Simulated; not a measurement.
Reaction (ligand exchange at the Si–C bond): `C[SiH2]C(=O)O` + NH₃ → `N[SiH2]C(=O)O` + CH₄

Gas-phase electronic energies from the program, PBE0-D4/def2-TZVP geometries. CCSD(T)/CBS adds triple-zeta CCSD(T) − MP2 to the extrapolated MP2 energy (def2 sets, frozen cores). This one scheme is used for every species. Functionals use def2-TZVPP. B3LYP here is the variant with VWN-RPA as its local correlation; programs differ in this. One conformer a species, not always the lowest.

(1) Is it downhill or uphill in electronic energy at CCSD(T)/CBS, and by how much? (An estimate is asked.)

(2) What do these levels give: PBE-D4, r2SCAN-D4, B3LYP-D4, ωB97X-V, ωB97M-V, PBE0, HF/def2-TZVPP, MP2/def2-TZVPP, CCSD/def2-TZVPP, CCSD(T)/def2-TZVPP, HF/CBS(def2), CCSD/CBS(def2)? (Estimate.)

Largest T1 diagnostic among the species: 0.015.

Answers

(1) The program gave: Downhill: ΔE = -0.53 eV.

(2) The calculation gave: PBE-D4 -0.49, r2SCAN-D4 -0.54, B3LYP-D4 -0.57, ωB97X-V -0.54, ωB97M-V -0.54, PBE0 -0.51, HF/def2-TZVPP -0.64, MP2/def2-TZVPP -0.56, CCSD/def2-TZVPP -0.55, CCSD(T)/def2-TZVPP -0.54, HF/CBS(def2) -0.65, CCSD/CBS(def2) -0.55 eV.

In def2-TZVPP, CCSD(T) changes the Hartree–Fock value by +0.11 eV (the triples alone add +0.01 eV) and MP2 changes it by +0.08 eV.

Wall-clock times of runs on species here (4 to 11 atoms): B97M-V/def2-TZVPP single point (3 runs), 1 to 8.5 s each; CCSD(T)/def2-TZVPP single point (4 runs), 0.55 s to 2.5 min each. They ran on 2 to 4 threads of AMD EPYC 7R13 or Arm Neoverse V1 (where recorded). Some hosts were shared, so the times are rough. The program was a development build.
